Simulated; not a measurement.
Results of a calculation; reference values are marked as such.
Shift of the 1s eigenvalue on ionisation to the NIST ground configuration of the next ion, ion minus parent (eV) across the periodic table, ions of charge +2 in their NIST ground configurations, period by period with the f blocks last; some elements are not shown. Code: a radial shooting solver on a logarithmic mesh with Libxc functionals. Model: Dirac Kohn-Sham, PBE, spin-unpolarised, spherical densities, finite nucleus; open shells are shared between the two j in proportion to 2j + 1; Fermi nuclear charge, rms radius of each element as measured or else 0.836 A^(1/3) + 0.57 fm.

Be -53.64  B -20.21  C -23.34  N -26.97  O -29.07  F -31.10  Ne -33.10
Mg -36.99  Al -14.47  Si -15.78  P -15.62  S -16.74  Cl -17.85  Ar -18.95
K -20.05  Ca -21.13  Sc -16.82  Ti -17.27  V -17.77  Cr -18.29  Mn -18.83  Fe -19.37  Co -19.91  Ni -20.45  Cu -20.99  Zn -21.52  Ga -13.59  Ge -14.41  As -13.45  Se -14.13  Br -14.80  Kr -15.47
Rb -16.14  Sr -16.80  Zr -13.13  Nb -13.63  Mo -14.14  Tc -14.66  Ru -15.19  Rh -15.71  Pd -16.23  Ag -16.74  Cd -17.26  In -11.78  Sn -12.32  Sb -11.32  Te -11.78  I -12.25  Xe -12.71
Cs -13.17  Ba -13.63  Lu -9.44  Hf -12.26  Ta -12.63  W -13.01  Re -13.39  Os -13.78  Ir -14.18  Pt -14.57  Au -14.96  Hg -15.36  Tl -11.65  Pb -12.10  Bi -10.67  Po -11.03  At -11.40  Rn -11.76
Fr -12.12  Ra -12.48  Lr -9.41  Rf -9.77  Db -9.74  Sg -9.94  Bh -10.16  Hs -12.60
La -10.65  Ce -16.98  Pr -17.05  Nd -17.17  Pm -17.31  Sm -17.46  Eu -17.62  Gd -11.31  Tb -17.92  Dy -18.07  Ho -18.22  Er -18.36  Tm -18.49  Yb -18.62
Ac -7.85  Th -9.39  Pa -9.48  U -13.55  Np -13.87  Pu -14.18  Am -14.49  Cm -14.80  Bk -15.09  Cf -15.38  Es -15.66  Fm -15.94  Md -16.21  No -16.47

Run times: 206 timed runs behind this needed 0.02 to 2.6 s of wall time each (median 0.12 s), on one thread (processor not recorded).
